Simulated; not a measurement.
Reactions of CH$_{8}$N$_{2}$OSi (`NC[SiH](N)O`).

Gas-phase electronic energies from the program, PBE0-D4/def2-TZVP geometries. CCSD(T)/CBS adds triple-zeta CCSD(T) − MP2 to the extrapolated MP2 energy (def2 sets, frozen cores). This one scheme is used for every species, atoms too. DFT in def2-TZVPP. B3LYP here is the variant with VWN-RPA as its local correlation; programs differ in this. No spin–orbit coupling; open shells (•) take unrestricted orbitals. Spin–orbit coupling would lower the free atoms: a little for C, O, Si. One conformer a species, not always the lowest.

```
                                                     reaction  B3LYP-D4 (kJ/mol)  PBE-D4 (kJ/mol)
                                `NC[SiH](N)O` → `CO[SiH](N)N`                -64              -52
                  `NC[SiH](N)O` → C• + 8 H• + 2 N• + O• + Si•               4737             4799
                                 `NC[SiH](N)O` → `N[SiH2]NCO`                 95               93
                            `NC[SiH](N)O` → CH₃NH₂ + `N[Si]O`                121              121
`NC[SiH](N)O` + `N[SiH](O)F` → `N[Si@H](O)[Si@H](N)O` + `NCF`                209              187
                    `NC[SiH](N)O` + CH₄ → `C[SiH](N)CN` + H₂O                120              108
    `NC[SiH](N)O` + `N[SiH2]N` → `N[SiH2]N[SiH](N)O` + CH₃NH₂                -95              -90
                       `NC[SiH](N)O` + H₂ → `NC[SiH2]O` + NH₃                 49               45
    `NC[SiH](N)O` + `N=C=C(O)F` → `NC[SiH](N)F` + `N=C=C(O)O`                -57              -56
    `NC[SiH](N)O` + `N[SiH2]S` → `N[SiH2]S[SiH](N)O` + CH₃NH₂                -96             -101
```

Task: Give the CCSD(T)/CBS values in the same order. (Best estimate.)

Result: The calculation gave: -60, 4738, 101, 131, 227, 114, -94, 49, -61, -94 kJ/mol.

Largest T1 diagnostic: 0.014, for `N=C=C(O)O`.

Wall-clock times of runs on species here (2 to 15 atoms): PBE-D4/def2-TZVPP single point (21 runs), 0.1 to 39 s each on 2 to 4 threads, plus one NVIDIA H100 GPU for 4 of the runs; PBE0-D4/def2-TZVP vibrational analysis (14 runs), 0.15 s to 3.4 min each on 2 to 4 threads. They ran on various AMD EPYC, Arm Neoverse and Intel Xeon processors (where recorded). Some hosts and some GPUs were shared, and the program was a development build.
